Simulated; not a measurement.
The numbers below are computed, except where a source is named.
Q: Level of theory: scalar-relativistic Kohn-Sham, exchange-only LDA, spin-unpolarised, spherical densities, finite nucleus; Fermi nuclear charge, rms radius of each element as measured or else 0.836 A^(1/3) + 0.57 fm (a radial shooting solver on a logarithmic mesh with Libxc functionals). Response by self-consistent Sternheimer equations with the Hartree and adiabatic exchange-only LDA kernel, the relativistic mass of each level held fixed and spin-orbit coupling left out. For heavy and open-shell atoms this level of theory can miss by tens of per cent. Rank U3+, Ru2+, Tb, Os, Zr, Mo+ (NIST ground configurations) by static dipole polarisability, largest first.

A: Tb 166.4, Zr 120.8, Os 53.62, Mo+ 27.08, U3+ 12.16, Ru2+ 9.168 bohr^3.

Run times: 6 timed runs behind this needed 0.58 to 1.1 s of wall time each (median 0.82 s), on one thread (processor not recorded).
